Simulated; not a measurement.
The numbers below are computed, except where a source is named.
Polarisability of neutral nobelium, [Rn] 5f14 7s2, at imaginary frequency. Code: a radial shooting solver on a logarithmic mesh with Libxc functionals. Model: scalar-relativistic Kohn-Sham, LDA (Slater exchange, VWN5 correlation), spin-polarised, spherical densities, finite nucleus; Fermi nuclear charge, rms radius 5.9 fm (estimated from 0.836 A^(1/3) + 0.57 fm). Response by self-consistent Sternheimer equations with the Hartree and adiabatic LDA kernel, the relativistic mass of each level held fixed and spin-orbit coupling left out.

| w (hartree) | alpha1(iw) (bohr^3) | alpha2(iw) (bohr^5) |
|---|---|---|
| 0.00266 | 101.3 | 1919 |
| 0.0143 | 100.4 | 1904 |
| 0.0360 | 96.02 | 1827 |
| 0.0697 | 84.29 | 1617 |
| 0.118 | 65.18 | 1260 |
| 0.186 | 44.71 | 854.8 |
| 0.280 | 28.62 | 522.9 |
| 0.413 | 18.05 | 300.2 |
| 0.605 | 11.58 | 165.5 |
| 0.892 | 7.556 | 88.19 |
| 1.35 | 4.839 | 44.97 |
| 2.12 | 2.874 | 21.26 |
| 3.59 | 1.472 | 8.715 |
| 6.94 | 0.5691 | 2.728 |
| 17.5 | 0.1265 | 0.4903 |

Static values: alpha1 = 101.3 bohr^3 (15.01 angstrom^3; uncoupled 175.0), alpha2 = 1919 bohr^5, alpha3 = 39820 bohr^7. C6 = 1337, C8 = 123900, triple-dipole C9 = 94840 atomic units. One-pole (London) frequency 4 C6 / (3 alpha1^2) = 0.174 hartree, against 0.159 for minus the highest occupied eigenvalue. Recommended static value: 110 bohr^3 (Schwerdtfeger and Nagle, 2023 table).

The run behind this took 1.9 s (wall time) on one thread (processor not recorded).
